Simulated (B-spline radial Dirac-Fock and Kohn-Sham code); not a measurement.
These are calculated numbers from a radial atomic solver; the model is Dirac-Fock ΔSCF + Breit + QED. Free neutral atoms.

Q: Order these X-ray lines by photon energy, lowest first.
A. Sn Lβ1
B. Pd Lβ6
C. Xe Lγ2
D. Lr Mα1
E. Te Lα2
F. Ag Lβ7

A: B (3080.5 eV), F (3353.5 eV), A (3663.8 eV), E (3759.7 eV), D (4220.8 eV), C (5289.7 eV).
